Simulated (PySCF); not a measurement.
Compounds:
1. SMILES Fc1cc(N[SiH3])ccc1[SiH3], C₆H₁₀FNSi₂
2. `C=C(C)[SiH2]/C(F)=C/[SiH2]C#N`, C₆H₁₀FNSi₂
3. `[C@@H]1([SiH2]O)C[C@H]1Cl`, C₃H₇ClOSi
4. SMILES F[Si@@H]1[Si@H](C(=C)C)C[C@@H]1C#N, C₆H₁₀FNSi₂
5. SMILES C(=C=O)(F)CC[SiH3], C₄H₇FOSi
6. SMILES C[SiH2]/C(F)=C/C=O, C₄H₇FOSi

All values are calculated (PySCF 2.14.0 with density-fitted response routines): geometry: GFN2-xTB, shieldings: GIAO PBE0/pcSseg-1. Averaged over atoms made equivalent by symmetry, fast rotation or ring inversion, relativity neglected, one conformer, gas phase.

Referencing at the same level of theory: $^{1}$H (31.72 ppm), $^{13}$C (186.93 ppm) vs TMS. Shifts are as computed. Against solution values, carbons near 30 ppm lie about +3 ppm off and those near 130 ppm about +5 ppm; carbons on Cl a further +6 ppm. Of 1309 compounds with measured shifts, 239 miss one by over three times the rms of a fit or turn the order of signals round; such compounds aren't used in these exercises. Carbons bonded to Cl come out too deshielded. OH and NH positions are gas-phase values without hydrogen bonding to other molecules.

Problem. Which show a $^{13}$C signal above 185 ppm?

Solution. 2 (192.7: fully substituted alkene carbon); 5 (254.1: central carbon of a ketene); 6 (195.9, 190.1: β carbon of a C=C–C=O unit, aldehyde carbonyl carbon).

Problem. Which show a $^{1}$H signal above 9 ppm from a carbon-bound hydrogen?

Solution. 6 (10.46: hydrogen on an aldehyde carbonyl carbon).

Problem. Which give exactly 3 $^{13}$C signals?

Solution. 3 (δ 36.2, 13.9, 10.2).

Run times: 6 timed runs behind this (PBE0/pcSseg-1 NMR shielding; inputs of 13 to 20 atoms) needed 27 s to 2 min of wall time each (median 66 s), on one thread of Arm Neoverse N1 or Arm Neoverse V1. The hosts were shared with other jobs.
